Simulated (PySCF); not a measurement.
Trend along the halogens: MCd molecules

MP2 with double-zeta basis sets in PySCF, for the lowest determinant that a PBE0 search found; no spin–orbit coupling. De refers to high-spin ground-configuration atoms.

| M | basis | reference, frozen orbitals | state (unpaired electrons) | Re (Å) | ωe (cm⁻¹) | De (eV) |
| --- | --- | --- | --- | --- | --- | --- |
| F | def2-SVP | UHF, 1 | doublet (σ ↑) | 1.974 | 578 | 2.32 |
| Cl | def2-SVP | UHF, 5 | doublet (σ ↑) | 2.337 | 357 | 1.72 |
| I | def2-SVP | UHF, 4 | doublet (σ ↑) | 2.667 | 192 | 1.14 |
| At | def2-SVP | UHF, 4 | doublet (σ ↑) | 2.763 | 161 | 0.98 |

The shortest bond is that of CdF (1.974 Å), the longest that of CdAt (2.763 Å).

Down a group the atoms grow and get heavier, so bonds lengthen and wavenumbers fall; this series shows no clear exception.

Correlated steps freeze the inner cores (1 to 5 orbitals); shallow outer-core shells are correlated. Correlated levels converge slowly with the basis: in double zeta they bind strong bonds too weakly, by up to about 1 eV, and carry superposition errors of some tenths. Spin–orbit coupling is left out, which matters for elements this heavy, above all for dissociation energies. States were picked by a PBE0 search and need not be the measured ground states.
